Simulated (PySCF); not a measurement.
# Nonlinear optical response: SMILES C(/B(C)C)=C\F, C$_{4}$H$_{8}$BF

Geometry:
```tsv
atom	x (Å)	y (Å)	z (Å)
C1	-1.145	-1.334	0.787
B2	-0.321	-0.181	0.102
C3	-1.024	1.085	-0.533
C4	1.230	-0.319	0.098
C5	2.029	0.598	-0.456
F6	3.350	0.502	-0.471
H7	-2.238	-1.233	0.716
H8	-0.852	-2.316	0.375
H9	-0.872	-1.383	1.857
H10	-0.734	1.998	0.017
H11	-0.705	1.250	-1.576
H12	-2.122	1.026	-0.521
H13	1.730	-1.183	0.552
H14	1.686	1.514	-0.949
```

Computed, not measured: quadratic response CAM-B3LYP/def2-TZVPD first hyperpolarisability, Taylor convention, gas phase in PySCF. Geometry: PBE0-D3(BJ)/def2-SVP.

What is the first hyperpolarisability, and how does it disperse?

In 10⁻³⁰ esu, Taylor convention; the vector part is βᵢ = ⅓ Σⱼ (βᵢⱼⱼ + βⱼᵢⱼ + βⱼⱼᵢ); β∥ is 3/5 of the vector part along the dipole, the dipole points from − to +:
```tsv
process	λ (nm)	β vector norm	β∥	β HRS	depolarisation ratio
static β(0;0,0)	∞	2.70	-1.36	1.13	4.81
second harmonic β(−2ω;ω,ω)	1907	2.84	-1.43	1.19	4.80
Pockels β(−ω;ω,0)	1907	2.74	-1.38	–	–
second harmonic β(−2ω;ω,ω)	1064	3.22	-1.62	1.35	4.78
Pockels β(−ω;ω,0)	1064	2.85	-1.44	–	–
```

Which lowest excitations, dipole and polarisabilities go with it?

S1 5.99 eV (f = 0.017); S2 6.03 eV (f = 0.283); S3 6.22 eV (f = 0.001); dipole 0.91 D; isotropic α 66.6 au static, 66.8 au at 1907 nm, 67.3 au at 1064 nm, 67.5 au at 953.5 nm, 69.5 au at 532 nm.

Cost: the PySCF run behind this (14 atoms in its input) took 55 s of wall time on one thread of Arm Neoverse V2, with a peak memory of 1.1 GiB. The host was shared with other jobs.
